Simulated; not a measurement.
The structure below was handed to an optimiser as a first guess. [ZrBr3]+ (intended: SMILES [Br][Zr+]([Br])[Br]), bond Zr1-Br2 stretched by 0.5 A.

```xyz
4

Zr    -0.3106     0.4760     0.8232
Br    -1.7592    -1.6929    -0.6176
Br     0.1840     1.8767    -1.1603
Br     1.8859    -0.6598     0.9546
```
Charge +1, spin multiplicity 1.

Calculation: PBE0-D3(BJ)/def2-TZVP with def2 ECPs, restricted.

After 5 energy evaluations the energy has fallen by 40.9 kcal/mol and the intended bonds are there. The end point (C3v): minimum.

Final geometry:
Distances (Å): Zr1–Br2 2.403, Zr1–Br3 2.403, Zr1–Br4 2.403; angles (°): Br2–Zr1–Br3 108.8, Br2–Zr1–Br4 108.8, Br3–Zr1–Br4 108.8.

Bonds are judged by distance (1.2 times the sum of covalent radii, 1.32 for bridging hydrogen, 1.5 where pieces are held stiffly; atoms across a flat four-ring of two O, N, S or halogen bridges, and doubly bridged s-block atoms, are not joined).
